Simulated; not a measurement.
Reactions of BH5OSn, SMILES `[BH2][SnH2][OH]`.

Program: an electronic-structure code. Geometries: PBE0-D4/def2-TZVP. ΔE: electronic, gas phase. CCSD(T)/CBS is the MP2 limit (def2-TZVPP, def2-QZVPP) plus CCSD(T) − MP2 in def2-TZVPP, frozen cores. This one scheme is used for every species. Double bonds are as drawn, so ΔE can hold a change between cis and trans. def2 core potentials past Kr. For Sn outer-core shells are correlated without core-valence functions, which leaves a few kJ/mol of doubt a bond. Each species was taken in one conformer, which may not be the lowest.

Task: Order these by ΔE at CCSD(T)/CBS, lowest first. (Best estimate.)
A. `[BH2][SnH2][OH]` + `OC(F)Cl` → `BOC(F)Cl` + `[OH][SnH3]`
B. `[BH2][SnH2][OH]` + `CC(O)CF` → `BCC(C)O` + `[OH][SnH2][F]`
C. `[BH2][SnH2][OH]` + `CO/C=C/O` → `C[O][SnH2][OH]` + `B/C=C/O`
D. `[BH2][SnH2][OH]` + `F[C@H]1[SiH2][C@@H]1F` → `B[SiH]1[C@@H](F)[C@@H]1F` + `[OH][SnH3]`
E. `[BH2][SnH2][OH]` + `C[SiH](O)F` → `BO[SiH](C)F` + `[OH][SnH3]`
F. `[BH2][SnH2][OH]` + H₂O → `[OH][SnH2][OH]` + BH₃

Result: C (-1.76 eV), B (-1.65 eV), E (-1.51 eV), A (-1.39 eV), F (-0.38 eV), D (-0.10 eV).

Largest T1 diagnostic: 0.016, for `B[SiH]1[C@@H](F)[C@@H]1F`.

Wall times of runs on species here: CCSD(T)/def2-TZVPP single point (17 runs), 0.3 s to 3.7 min each. They ran on 2 to 4 threads of various AMD EPYC and Arm Neoverse processors (where recorded), plus one NVIDIA H100 GPU for 3 of the runs. Some shared hosts and GPUs; development build.
